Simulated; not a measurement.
Values are calculated unless marked as measured or tabulated.
Q: The bohrium ion Bh3+, 104 electrons, occupied as [Rn] 5f14 6d4. Code: a radial shooting solver on a logarithmic mesh with Libxc functionals. Model: scalar-relativistic Kohn-Sham, exchange-only B88, spin-polarised, spherical densities, finite nucleus; open shells are filled with parallel spins first (spin-orbit coupling, left out, can overturn this in heavy ions); Fermi nuclear charge, rms radius 5.97 fm (estimated from 0.836 A^(1/3) + 0.57 fm). Some entries of the table are withheld. Estimate them.

orbital  occ.  eigenvalue (eV)  <1/r> (bohr^-1)  <r^2> (bohr^2)
1s down     1        -169904.0            166.8       0.0001649
1s up       1        -169904.0            166.8       0.0001649
2s up       1        -33847.13            39.42        0.002412
2s down     1        -33847.02            39.42        0.002412
2p up       3        -26241.10            29.47        0.002397
2p down     3        -26241.00            29.47        0.002397
3s up       1        -8967.820            14.21         0.01559
3s down     1        -8967.792            14.21         0.01559
3p up       3        -6923.188            11.50         0.01808
3p down     3        -6923.159            11.50         0.01808
3d up       5        -5556.299            10.43         0.01533
3d down     5        -5556.232            10.43         0.01533
4s up       1        -2507.691            6.229         0.06996
4s down     1        -2507.608            6.229         0.06996
4p up       3        -1844.606            5.191         0.08631
4p down     3        -1844.531            5.191         0.08630
4d up       5        -1323.855            4.661         0.09307
4d down     5        -1323.765            4.661         0.09307
4f up       7        -821.8158            4.313         0.08547
4f down     7        -821.7324            4.313         0.08546
5s up       1        -635.3623            2.927          0.2756
5s down     1        -635.1558            2.927          0.2756
5p up       3        -417.8890            2.434          0.3640
5p down     3        -417.7132            2.434          0.3640
5d up       5        -232.9528            2.064          0.4777
5d down     5        -232.7758            2.064          0.4771
6s up       1        -125.3396            1.278           1.240
6s down     1        -124.1920            1.288           1.222
6p up       3         -71.8823           0.9792           1.975
6p down     3         -69.5636           0.9947           1.925
5f up       7         -63.7180            1.572             (1)
5f down     7         -63.1698            1.582             (2)
7s up       0         -31.6002           0.5139           6.757
6d up       4         -31.1567           0.6607             (3)
7s down     0         -28.1256           0.5005           7.116
6d down     0         -27.6460           0.6668             (4)
7p up       0         -20.9411              (5)           11.38

A: 
(1) 5f up <r^2> (bohr^2): 0.8186
(2) 5f down <r^2> (bohr^2): 0.8006
(3) 6d up <r^2> (bohr^2): 4.156
(4) 6d down <r^2> (bohr^2): 4.187
(5) 7p up <1/r> (bohr^-1): 0.3934

Cost: the run behind this took 0.39 s of wall time on one thread (processor not recorded).
